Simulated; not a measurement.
Reaction (formal exchange of groups at a B–Si bond): `B[Si](B)(C)[SiH3]` + `N[SiH](F)CF` → `B[C@@H](F)[Si@@H](N)F` + `B[SiH](C)[SiH3]`

Calculated with an electronic-structure code (gas phase, PBE0-D4/def2-TZVP geometries, no zero-point term in ΔE). CCSD(T)/CBS is the MP2 limit (def2-TZVPP, def2-QZVPP) plus CCSD(T) − MP2 in def2-TZVPP, frozen cores. Each species was taken in one conformer, which may not be the lowest. Close contacts that the SMILES don't draw, and that count in the energies: H···B 1.31 Å in `B[Si](B)(C)[SiH3]`.

```json
{"level": "CCSD/def2-SVP", "ΔE (kJ/mol)": "-36.2"}
{"level": "MP2/def2-TZVPP", "ΔE (kJ/mol)": "15.0"}
```

(1) What does CCSD(T)/CBS give? (An estimate is asked.)

Largest T1 diagnostic among the species: 0.013.

## Answers

(1) Computed: -0.4 kJ/mol. The listed levels differ from it by -35.8, 15.4 kJ/mol.

Leaving LDA and LC-ωPBE aside and taking each functional with its dispersion term where it has one, the values, not all of them listed here, spread over 90.0 kJ/mol, from BHLYP-D4 to PBE-D4. LDA lies +40.1 kJ/mol from PBE without D4. From PBE to PBE0 (25 % exact exchange), in def2-TZVPP and without D4, ΔE moves by −18.0 kJ/mol. At CCSD(T), def2-SVP lies −19.4 kJ/mol from the extrapolated value and def2-TZVPP −3.6 kJ/mol.

CCSD(T)/CBS has its own doubt, a few kJ/mol and more with outer-core shells, so smaller differences from it don't rank the levels.

Wall times of runs on species here (10 to 15 atoms): LC-wPBE/def2-TZVPP single point (4 runs), 2.6 to 3.4 s each; PBE0-D4/def2-TZVPP single point (4 runs), 1.3 to 7 s each; MP2/def2-QZVPP single point (4 runs), 9 to 43 s each; CCSD(T)/def2-TZVPP single point (4 runs), 29 s to 16 min each. They ran on 4 threads of Arm Neoverse V1 or Intel Xeon 6975P-C (where recorded). Some hosts were shared, so the times are rough. The program was a development build.
